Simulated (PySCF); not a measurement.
An unknown gives this computed stick spectrum. Computed, not measured: TDDFT B3LYP/def2-SVPD, vertical, gas phase, core orbitals frozen in the response (PySCF 2.14.0, density-fitted response routines). Geometries: PBE0-D3(BJ)/def2-SVP, one conformer each. Relativistic effects are left out although some hold elements past zinc.

| state | ν̃ (cm⁻¹) | f | main configurations (H = HOMO, L = LUMO) |
| --- | --- | --- | --- |
| S1 | 45490 | 0.0014 | H→L+1 (97%) |
| S2 | 49900 | 0.229 | H→L (89%) |
| S3 | 51420 | 0.0000 | H-3→L (67%), H-2→L (29%) |
| S4 | 52770 | 0.0011 | H→L+2 (71%), H→L+3 (26%) |
| S5 | 53380 | 0.045 | H-1→L (47%), H-2→L (41%) |
| S6 | 53920 | 0.0044 | H-3→L+1 (68%), H-2→L+1 (26%) |

Question: Which candidate is it?
A. `CC1(C)OBOC1(C)C`
B. `CCOB(OC)OC`
C. `COCOC/C=C\Br`

Answer: C. Its S1, at 5.64 eV, is the lowest among the candidates; the nearest of the others has S1 at 7.18 eV. S1 is HOMO→LUMO+1 (97%). Löwdin shares by element: HOMO carbon 54% or more, bromine 33%; LUMO carbon 74% or more, bromine 11% (atoms not listed hold the other 15%). At the same level the other candidates give, for their lowest levels:
- `CCOB(OC)OC`: 7.20 eV (f 0.003); 7.24 eV (f 0.007); 7.96 eV (f 0.035); 7.97 eV (f 0.001); 8.05 eV (f 0.019); HOMO -7.90, LUMO 0.20 eV
- `CC1(C)OBOC1(C)C`: 7.18 eV (f 0.000); 7.40 eV (f 0.016); 7.97 eV (f 0.001); 8.07 eV (f 0.059); 8.12 eV (f 0.000); T1 6.61 eV; HOMO -7.78, LUMO 0.19 eV

The values belong to the conformer `[CH3:1][O:2][CH2:3][O:4][CH2:5]/[CH:6]=[CH:7]\[Br:8]`: C1–O2–C3–O4 67°, O2–C3–O4–C5 67°, C3–O4–C5–C6 -176°, O4–C5–C6–C7 179°.
Triplets come from the Tamm–Dancoff approximation.

Cost: 3 timed runs behind this (TDDFT B3LYP/def2-SVPD; inputs of 17 to 22 atoms) took 1.7 to 5 min of wall time each, on one thread (processor not recorded).
